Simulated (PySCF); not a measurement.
Compound: (CF3CO)2O, C4F6O3.
SMILES with atom numbers: `[O:1]=[C:2]([O:3][C:4](=[O:5])[C:6]([F:7])([F:8])[F:9])[C:10]([F:11])([F:12])[F:13]`

Method: PySCF, PBE0-D3(BJ)/def2-SVP geometry optimisation, gas phase; density fitting, grid level 1; the optimiser is geomeTRIC in internal coordinates, started from a GFN2-xTB structure with every atom displaced at random (about 0.01 Å).

Step 1: E = -26543.6530 eV
```
atom  x, y, z in Å  |  force x, y, z in eV/Å
O1     -1.1547   -1.5840   -1.1024    0.000   0.167   0.094
C2     -1.1166   -0.6116   -0.4294   -0.053  -0.154   0.013
O3      0.0010    0.0315    0.0257    0.090  -0.146  -0.125
C4      1.2585   -0.3849   -0.3429    0.007   0.311   0.195
O5      1.5435   -1.2520   -1.0895   -0.069  -0.057  -0.049
C6      2.3010    0.4970    0.3887   -0.143  -0.459  -0.280
F7      2.1309    1.7720    0.0746    0.026   0.065   0.086
F8      3.4996    0.1006    0.0052    0.040   0.211   0.156
F9      2.1820    0.3429    1.7007    0.018   0.118  -0.001
C10    -2.3824    0.1166    0.0862    0.174  -0.260  -0.277
F11    -2.4159    0.1295    1.4104    0.029   0.026   0.026
F12    -2.4097    1.3644   -0.3616    0.008   0.020   0.048
F13    -3.4300   -0.5389   -0.3752   -0.127   0.157   0.114
```

Step 2: E = -26543.6662 eV
```
atom  x, y, z in Å  |  force x, y, z in eV/Å
O1     -1.2380   -1.6456   -1.1218    0.445   0.038   0.057
C2     -1.1253   -0.6768   -0.4552   -0.512   0.177   0.054
O3      0.0020   -0.0394   -0.0176    0.186  -0.311  -0.209
C4      1.2716   -0.4122   -0.3746    0.079   0.158   0.148
O5      1.5954   -1.2634   -1.1245   -0.122  -0.042  -0.054
C6      2.2539    0.5024    0.3915    0.102   0.023   0.043
F7      2.0287    1.7739    0.0961   -0.072   0.107  -0.115
F8      3.4950    0.1991    0.0669   -0.066  -0.068  -0.046
F9      2.0967    0.3446    1.6987   -0.044  -0.104   0.075
C10    -2.3301    0.1216    0.0881   -0.071   0.005  -0.017
F11    -2.3031    0.1514    1.4126    0.020  -0.059   0.145
F12    -2.2857    1.3691   -0.3592    0.002   0.079  -0.095
F13    -3.4540   -0.4416   -0.3107    0.053  -0.003   0.013
```

Step 3: E = -26543.6685 eV
```
atom  x, y, z in Å  |  force x, y, z in eV/Å
O1     -1.1661   -1.6475   -1.0964   -0.337  -0.126  -0.052
C2     -1.1275   -0.6665   -0.4419    0.330  -0.113  -0.145
O3      0.0060   -0.0335   -0.0189   -0.049   0.400   0.301
C4      1.2711   -0.4017   -0.3808   -0.259  -0.162  -0.080
O5      1.5607   -1.2522   -1.1460    0.263   0.015  -0.038
C6      2.2608    0.4936    0.3908    0.077   0.137   0.112
F7      2.0378    1.7706    0.1099   -0.043   0.051  -0.092
F8      3.5014    0.1929    0.0661   -0.067  -0.098  -0.076
F9      2.1000    0.3207    1.6967   -0.028  -0.090   0.039
C10    -2.3449    0.1219    0.0838   -0.067   0.124   0.080
F11    -2.3139    0.1698    1.4095    0.029  -0.054   0.051
F12    -2.3097    1.3646   -0.3815    0.023  -0.004  -0.060
F13    -3.4685   -0.4495   -0.3009    0.127  -0.079  -0.039
```

**Question.** Estimate the geometry and energy of step 4. (The exact step hangs on the optimiser's Hessian estimate; all steps are aligned on step 3, rigid shifts and turns removed.)

**Answer.** E = -26543.6797 eV, largest force 0.095 eV/Å
```
atom  x, y, z in Å  |  force x, y, z in eV/Å
O1     -1.1836   -1.6480   -1.0902   -0.058  -0.011   0.002
C2     -1.1236   -0.6631   -0.4414    0.055  -0.042  -0.038
O3      0.0060   -0.0236   -0.0162   -0.019  -0.006  -0.028
C4      1.2679   -0.3994   -0.3831    0.049   0.040   0.071
O5      1.5839   -1.2422   -1.1469   -0.086   0.003  -0.033
C6      2.2532    0.4947    0.3938   -0.003  -0.056  -0.044
F7      2.0310    1.7718    0.1085    0.037   0.004   0.037
F8      3.4875    0.1796    0.0592    0.004   0.039   0.029
F9      2.0896    0.3094    1.6986    0.033   0.048  -0.009
C10    -2.3383    0.1265    0.0864    0.012  -0.021  -0.021
F11    -2.3053    0.1750    1.4127   -0.008   0.020  -0.020
F12    -2.3099    1.3655   -0.3904   -0.017  -0.023   0.037
F13    -3.4511   -0.4629   -0.3006    0.001   0.004   0.016
```

The energy changes by -0.0112 eV. The first-order estimate −F·Δx gives -0.0270 eV and the mean of the old and new forces, exact on a quadratic surface, -0.0116 eV. The step makes an angle of 55° with the force vector and moves no atom by more than 0.025 Å.

The cost below is that of the whole optimisation. On Intel Xeon Platinum 8375C at 2.90 GHz, one thread, on a shared host, this took 5.1 min of wall time and 0.85 GiB of memory at its peak.
